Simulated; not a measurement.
The numbers below are computed, except where a source is named.
Task: Isoelectronic series with 24 electrons, all held in the configuration [Ar] 3d6, which need not be the ground one along the series. Code: a radial shooting solver on a logarithmic mesh with Libxc functionals. Model: scalar-relativistic Kohn-Sham, PBE, spin-polarised, spherical densities, point nucleus; open shells are filled with parallel spins first (spin-orbit coupling, left out, can overturn this in heavy ions). Total energies (hartree) and orbital eigenvalues (eV) (* marks an orbital that is empty in some or all of the ions):

| ion | E (hartree) | 4p up* | 4s down* | 4s up* | 3d down | 3d up |
|---|---|---|---|---|---|---|
| Tb41+ | -10455.1488 | -1786.174 | -1894.953 | -1901.045 | -3139.082 | -3161.782 |
| Er44+ | -11578.7452 | -2037.530 | -2163.237 | -2169.742 | -3573.861 | -3597.953 |
| W50+ | -14029.1745 | -2591.892 | -2759.459 | -2766.835 | -4527.836 | -4554.713 |
| Ir53+ | -15360.6015 | -2895.341 | -3088.713 | -3096.549 | -5047.264 | -5075.537 |
| Hg56+ | -16766.3565 | -3216.623 | -3439.745 | -3448.060 | -5595.156 | -5624.825 |
| Bi59+ | -18249.4905 | -3556.000 | -3813.441 | -3822.256 | -6171.647 | -6202.716 |
| Rn62+ | -19813.4534 | -3913.750 | -4210.807 | -4220.144 | -6776.882 | -6809.353 |
| Ac65+ | -21462.1706 | -4290.167 | -4632.990 | -4642.876 | -7411.013 | -7444.889 |
| U68+ | -23200.1413 | -4685.565 | -5081.309 | -5091.772 | -8074.196 | -8109.480 |
| Am71+ | -25032.5655 | -5100.277 | -5557.289 | -5568.360 | -8766.597 | -8803.292 |
| Cf74+ | -26965.5129 | -5534.652 | -6062.707 | -6074.422 | -9488.383 | -9526.494 |
| Md77+ | -29006.1502 | -5989.062 | -6599.661 | -6612.060 | -10239.73 | -10279.26 |
| Rf80+ | -31163.0550 | -6463.897 | -7170.654 | -7183.783 | -11020.81 | -11061.76 |
| Bh83+ | -33446.6595 | -6959.569 | -7778.717 | -7792.627 | -11831.80 | -11874.18 |
| Ds86+ | -35869.8986 | -7476.507 | -8427.585 | -8442.338 | -12672.87 | -12716.69 |
| Lv92+ | -41205.9813 | -8575.991 | -9867.945 | -9884.611 | -14445.94 | -14492.64 |

Estimate the row of Lu47+.

Result: E (hartree) -12769.3632; 4p up* -2306.031; 4s down* -2451.199; 4s up* -2458.132; 3d down -4036.742; 3d up -4062.226.

Timing: 17 timed runs behind this needed 0.15 to 0.17 s of wall time each (median 0.16 s), on one thread (processor not recorded).
